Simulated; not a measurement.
C₂H₂Cl₂, SMILES Cl/C=C\Cl.

Geometry optimised at ωB97X-D3(BJ)/def2-SVP.

Two levels are set side by side: PBE/def2-SVPD and PBE0/def2-SVPD. Energy differences of separate SCF runs at the same geometry; the states with an electron removed or added have multiplicity 2 and 2. Differences are taken from unrounded values.

```tsv
quantity	PBE0	PBE	PBE minus PBE0
vertical ionisation energy (eV)	9.69	9.48	-0.21
vertical singlet–triplet gap (eV)	3.90	3.98	0.08
```
